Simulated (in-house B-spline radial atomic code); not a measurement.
Ionisation energies along the 5-electron series, configuration [He] 2s2 2p1, as differences of self-consistent energies. Dirac energy differences include first-order Breit, QED and recoil terms. NIST's values go from ground level to ground level; the uncertainty of those that are theory runs from under 0.1 % in few-electron ions to several per cent in heavy many-electron ones. Computed with an all-electron radial atomic-structure program (B-spline basis): Dirac-Hartree-Fock, average of the configuration, finite nuclei.

```tsv
ion	configuration after	ionisation energy (eV)	IE/(q+1)² (eV)	Breit and QED recoil part (eV)	tabulated value (eV)	tabulated kind	computed minus tabulated (eV)
Es94+	[He] 2s2	34161.7	3.7852	-62.809	38100	tabulated theory	-3938
Fm95+	[He] 2s2	34961.8	3.7936	-65.311	39100	tabulated theory	-4138
Md96+	[He] 2s2	35775.2	3.8022	-67.905	40100	tabulated theory	-4325
No97+	[He] 2s2	?	?	?	?	tabulated theory	?
Lr98+	[He] 2s2	?	?	?	?	tabulated theory	?
Rf99+	[He] 2s2	?	?	?	?	tabulated theory	?
Db100+	[He] 2s2	39168.1	3.8396	-79.314	44500	tabulated theory	-5332
Sg101+	[He] 2s2	40053.0	3.8498	-82.454	45700	tabulated theory	-5647
Bh102+	[He] 2s2	40953.3	3.8602	-85.722	46900	tabulated theory	-5947
Hs103+	[He] 2s2	41869.6	3.8711	-89.116	48100	tabulated theory	-6230
Mt104+	[He] 2s2	42802.1	3.8823	-92.648	49400	tabulated theory	-6598
Ds105+	[He] 2s2	43751.5	3.8939	-96.338	50700	tabulated theory	-6949
```

Problem. Fill in the row of No97+.

Solution. ionisation energy (eV): 36602.2; IE/(q+1)² (eV): 3.8111; Breit and QED recoil part (eV): -70.598; tabulated value (eV): 41200; computed minus tabulated (eV): -4598.

Problem. Fill in the row of Lr98+.

Solution. ionisation energy (eV): 37443.1; IE/(q+1)² (eV): 3.8203; Breit and QED recoil part (eV): -73.393; tabulated value (eV): 42300; computed minus tabulated (eV): -4857.

Problem. Fill in the row of Rf99+.

Solution. ionisation energy (eV): 38298.3; IE/(q+1)² (eV): 3.8298; Breit and QED recoil part (eV): -76.296; tabulated value (eV): 43400; computed minus tabulated (eV): -5102.

Where a p, d or f electron is removed, the computed value is a mean over both j, so it misses the tabulated one by a part of the spin-orbit splitting; averaging over terms and missing correlation add to the gap, relatively most at low charge.

Run times: 24 timed runs behind this needed 0.07 to 0.67 s of wall time each (median 0.27 s), on one thread (processor not recorded).
